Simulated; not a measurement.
Two members of one family (Series CuX(IH)), computed with an electronic-structure code in the gas phase. The two geometries come from different levels. Binding counts from free atoms in the multiplicity of their measured ground term, without zero-point energy. Names give formal oxidation states. A dash marks a value that wasn't run or was left out as unsound. The structures are stationary points that may keep the symmetry of their start.

First: Cu(IH)(SH) (singlet, charge 0, r2SCAN-D4/def2-SVP geometry).

```xyz
12

Cu   -0.5875    0.7122    1.9201
C    -0.0328    0.0284    0.2790
N     0.7183   -1.0853    0.0326
C     0.9415   -1.2988   -1.3151
C     0.3071   -0.2828   -1.9661
N    -0.2691    0.4988   -0.9815
H     1.0634   -1.6752    0.7797
H     1.5204   -2.1366   -1.6958
H     0.2213   -0.0589   -3.0267
H    -0.8134    1.3360   -1.1490
S    -1.2009    1.4581    3.8342
H    -1.8684    2.5041    3.2886
```

| level | HOMO (eV) | LUMO (eV) | gap (eV) | vertical IE (eV) | vertical triplet (eV) | binding per atom (eV) |
| --- | --- | --- | --- | --- | --- | --- |
| PBE-D4/def2-SVP | -3.71 | -1.16 | 2.56 | – | – | 4.39 |
| PBE-D4/def2-TZVP | -4.11 | -1.45 | 2.67 | 7.06 | 3.61 | 4.30 |
| r2SCAN-D4/def2-TZVP | -4.31 | -1.30 | 3.02 | – | 3.62 | 4.14 |
| PBE0-D4/def2-SVP | -4.78 | -0.31 | 4.48 | – | – | 4.23 |
| PBE0-D4/def2-TZVP | -5.15 | -0.55 | 4.60 | 7.18 | 3.87 | 4.15 |

Metal–donor distances: 1 × C 1.86 Å, 1 × S 2.14 Å.

Second: Cu(IH)(NCS) (singlet, charge 0, PBE-D4/def2-SVP geometry).

```xyz
13

Cu    0.372    0.384   -1.482
C    -0.067   -0.072    0.268
N    -0.680    0.693    1.224
C    -0.849    0.020    2.424
C    -0.321   -1.232    2.232
N     0.140   -1.254    0.926
H    -0.973    1.654    1.046
H    -1.319    0.471    3.302
H    -0.241   -2.086    2.910
H     0.590   -2.053    0.478
N     0.800    0.829   -3.185
C     1.084    1.124   -4.315
S     1.465    1.521   -5.828
```

Problem. Estimate the same table for the second.

Solution. 
| level | HOMO (eV) | LUMO (eV) | gap (eV) | vertical IE (eV) | vertical triplet (eV) | binding per atom (eV) |
| --- | --- | --- | --- | --- | --- | --- |
| PBE-D4/def2-SVP | -4.15 | -1.76 | 2.39 | – | – | 4.85 |
| PBE-D4/def2-TZVP | -4.48 | -1.99 | 2.49 | 7.21 | 3.51 | 4.75 |
| r2SCAN-D4/def2-TZVP | -4.69 | -1.84 | 2.85 | – | 3.60 | 4.53 |
| PBE0-D4/def2-SVP | -5.21 | -0.89 | 4.32 | – | – | 4.64 |
| PBE0-D4/def2-TZVP | -5.48 | -1.09 | 4.40 | 7.40 | 4.01 | 4.55 |

Metal–donor distances: 1 × C 1.86 Å, 1 × N 1.81 Å.

Wall time of the runs: PBE-D4/def2-SVP single point (2 runs, 12 to 13 atoms), 0.9 to 1.9 s each; PBE0-D4/def2-SVP single point (2 runs, 12 to 13 atoms), 1.2 to 2.4 s each; PBE-D4/def2-SVP relaxation (13 atoms), 4 s; PBE-D4/def2-TZVP single point (6 runs, 12 to 13 atoms), 2.2 to 8.5 s each; r2SCAN-D4/def2-TZVP single point (4 runs, 12 to 13 atoms), 2.9 to 18 s each; PBE0-D4/def2-TZVP single point (6 runs, 12 to 13 atoms), 3.4 to 81 s each; r2SCAN-D4/def2-SVP relaxation (12 atoms), 73 s. They ran on 4 threads of AMD EPYC 9B45 or Arm Neoverse V2. Launch command: `dft run in.yaml --threads 4 --pin off --events-out ev --progress --plain --max-ram 4787MiB`. The times give a sense of scale, and aren't a controlled comparison. The hosts were shared, and the program was a development build.
